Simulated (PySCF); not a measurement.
Magnetic shielding above rings: a mixed set.

NICS = −σ at a ghost point: NICS(0) at the centroid of the ring atoms, NICS(1) 1 Å to either side along the normal of their mean plane, zz for the tensor component along that normal. Level: GIAO PBE0/pcSseg-1 (PySCF, non-relativistic, gas phase) on the GFN2-xTB geometries, one conformer each. Atom numbers follow the mapped SMILES.

Question: Order these rings by mean NICS(1)zz, lowest (most negative) first (ppm).
A. ring C2–C3–C4–C5–C7–C8 in `[CH3:1][C@H:2]1[CH2:3][CH2:4][C@H:5]([CH3:6])[CH2:7][CH2:8]1`
B. ring C3–C4–O5–C6–C8 in `[NH2:1][CH2:2][c:3]1[cH:4][o:5][c:6]([SiH3:7])[cH:8]1`
C. ring C5–C6–C7–C8–S9 in `[O:1]=[S:2](=[O:3])([O-:4])[c:5]1[cH:6][cH:7][cH:8][s:9]1` (charge -1)
D. ring C2–C3–S4–C5–P9 in `[CH3:1][c:2]1[cH:3][s:4][c:5]([CH:6]([CH3:7])[CH3:8])[p:9]1`

Answer: B (-26.7), C (-25.2), D (-21.6), A (2.6).

```json
{"SMILES": "NCc1coc([SiH3])c1", "ring": "5-membered ring with O; formal bonds all aromatic", "NICS(0)": "-11.6", "NICS(1)": "-10.6", "NICS(1)zz": "-26.7", "HOMA": "0.47", "rms pucker (Å)": "0.00", "ring atoms with four or more neighbours": "0"}
{"SMILES": "O=S(=O)([O-])c1cccs1", "ring": "5-membered ring with S; formal bonds all aromatic", "NICS(0)": "-12.6", "NICS(1)": "-11.0", "NICS(1)zz": "-25.2", "HOMA": "0.78", "rms pucker (Å)": "0.00", "ring atoms with four or more neighbours": "0"}
{"SMILES": "Cc1csc(C(C)C)p1", "ring": "5-membered ring with P and S; formal bonds all aromatic", "NICS(0)": "-10.1", "NICS(1)": "-10.2", "NICS(1)zz": "-21.6", "HOMA": "0.67", "rms pucker (Å)": "0.00", "ring atoms with four or more neighbours": "0"}
{"SMILES": "C[C@H]1CC[C@H](C)CC1", "ring": "6-membered carbocycle; formal bonds all single", "NICS(0)": "-2.6", "NICS(1)": "-2.7", "NICS(1)zz": "2.6", "HOMA": "–", "rms pucker (Å)": "0.24", "ring atoms with four or more neighbours": "6"}
```

NICS(0) gives another order. The isotropic NICS(1) gives another order. HOMA uses Krygowski's 1993 parameters; it is left out where a ring has a four-coordinate atom, a triple bond, no multiple bond or a kind of bond without parameters. NICS(1) and NICS(1)zz are means over the two faces.

Timing: 4 timed runs behind this (PBE0/pcSseg-1 NMR shielding; inputs of 12 to 24 atoms) took 25 to 58 s of wall time each, on one thread of Arm Neoverse V1 or Intel Xeon at 2.7 GHz (where recorded). Some machines were shared, so the times are rough.
